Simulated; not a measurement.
Neutral chlorine, 17 electrons, occupied as [Ne] 3s2 3p5 (the NIST ground configuration). Calculated with a radial shooting solver on a logarithmic mesh with Libxc functionals: Dirac Kohn-Sham, PBEsol, spin-unpolarised, spherical densities, finite nucleus; open shells fill j = l - 1/2 first; Fermi nuclear charge, rms radius 3.3654 fm.

Spin-orbit splittings of the eigenvalues, e(l+1/2) - e(l-1/2), with zeta = 2 splitting/(2l+1) and mean radii in bohr:

shell  occ.  splitting (eV)  zeta (eV)  <r> j=l-1/2  <r> j=l+1/2
2p        6           1.693      1.129       0.4057       0.4080
3p        5          0.1243    0.08286        1.837        1.847

Timing: the run behind this took 0.06 s (wall time) on one thread (processor not recorded).
